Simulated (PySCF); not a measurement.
How does the mean 1H shielding change from OPBE/pcSseg-1 to BLYP/pcSseg-1?

PySCF (NMR shieldings with GIAOs, density fitting), isolated neutral molecules in closed-shell states, PBE0-D3(BJ)/def2-SVP geometries kept fixed through all settings. OPBE: no exact exchange; BLYP: no exact exchange.

Mean 1H shielding (ppm):

```tsv
molecule	OPBE/pcSseg-1	BLYP/pcSseg-1
FCC1=C(F)CC1	27.97	28.08
CC1=C(F)[C@@]1(C)F	29.51	29.62
C=C=CC(C)(F)F	27.82	28.02
C#C[C@H](F)CCF	27.74	27.86
C[C@@H](F)[C@@H]1C=C1F	28.64	?
C=C=CCC(F)F	26.85	27.06
C=C[C@H](F)C(=C)F	25.87	26.15
C=C/C(F)=C(\C)F	27.37	27.57
```

Q: Predict the missing value of `C[C@@H](F)[C@@H]1C=C1F` from the other molecules.

A: The functional change moves the other 7 molecules by +0.18 ppm on average (standard deviation 0.06), which puts `C[C@@H](F)[C@@H]1C=C1F` at 28.64 + 0.18 = 28.82 ppm. A straight line through the pairs, y = 0.951x + 1.52, gives 28.76 ppm. The run gave 28.76 ppm: the mean change misses by 0.06, the line by 0.00 ppm.

Q: Which of the two rules would one have trusted beforehand?

A: Leaving out each listed molecule in turn and predicting it from the rest, the mean change misses by 0.062 ppm on average and the line by 0.042; so the fitted line, and for `C[C@@H](F)[C@@H]1C=C1F` it was the closer one.

Q: How even is the effect, and which conclusions about the order would change?

A: Among the 7 molecules with both values given it runs from +0.11 ppm for `FCC1=C(F)CC1` to +0.28 ppm for `C=C[C@H](F)C(=C)F`; `C[C@@H](F)[C@@H]1C=C1F` moves by +0.12 ppm, inside this range. The change is of one sign for all of them. No pair among the 7 changes order.

Neither level serves as a reference here, and other classes of molecule may behave otherwise.

Wall times with 13 atoms in the input: BLYP/pcSseg-1 NMR shielding (8 runs), 16 to 29 s each; OPBE/pcSseg-1 NMR shielding (8 runs), 17 to 30 s each. They ran on one thread of various Arm Neoverse and Intel Xeon processors. The times give a sense of scale, and aren't a controlled comparison. The hosts were shared with other jobs, which can slow a run.
